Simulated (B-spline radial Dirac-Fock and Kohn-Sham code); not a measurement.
# Auger decay of the M3 hole in Cm

System: atomic curium, configuration 1s2 2s2 2p6 3s2 3p6 3d10 4s2 4p6 4d10 4f14 5s2 5p6 5d10 5f9 6s2 6p6 6d1 (not the ground configuration).

Input of the calculation (task.json; shells as n, l, electrons):

```json
{"items": [{
  "Z": 96,
  "q": 0,
  "cfg": [[1, 0, 2], [2, 0, 2], [2, 1, 6], [3, 0, 2], [3, 1, 6], [3, 2, 10], [4, 0, 2], [4, 1, 6], [4, 2, 10], [4, 3, 14], [5, 0, 2], [5, 1, 6], [5, 2, 10], [5, 3, 9], [6, 0, 2], [6, 1, 6], [6, 2, 1]],
  "A": 247,
  "rrms": 5.8153,
  "do": ["binding", "quiet", "decay"],
  "holes": ["K", "L1", "L2", "L3", "M1", "M2", "M3", "M4", "M5", "N1", "N2", "N3", "N4", "N5", "N6", "N7"]
}]}
```

Run with: `python xray_run.py task.json out`

The computed values come from an atomic code on a B-spline grid: independent-particle radiative and Coulomb Auger rates from relativistic LDA hole-state orbitals, with Dirac-Fock energies. Kinetic energies are configuration averages from the vacuum level; the two-hole energies are estimated from single-hole states.

| transition | kinetic energy (eV) | width (meV) | share (%) |
| --- | --- | --- | --- |
| M3-M5N6 | 310.3 | 2830 | 25.0 |
| M3-M5N7 | 326.8 | 3440 | 30.4 |
| M3-M5O1 | 430.7 | 321 | 2.8 |
| M3-M5O2 | 506.0 | 346 | 3.1 |
| M3-M5O3 | 580.6 | 338 | 3.0 |
| M3-N3N4 | 2683.9 | 209 | 1.8 |
| M3-N3N5 | 2740.8 | 268 | 2.4 |
| M3-N3N6 | 3118.7 | 207 | 1.8 |
| M3-N3N7 | 3133.8 | 236 | 2.1 |
| M3-N6N7 | 3856.1 | 250 | 2.2 |

Coster-Kronig rates are the weakest part of this model and often come out 1.5 to 2.5 times too large. The listed channels hold 75 % of the non-radiative rate. Summed by principal shells, of 11.3 eV in all: MMN 58.4 %, MNN 18.1 %, MMO 16.3 %, MNO 4.7 %, MMP 1.7 %, MNP 0.4 %.
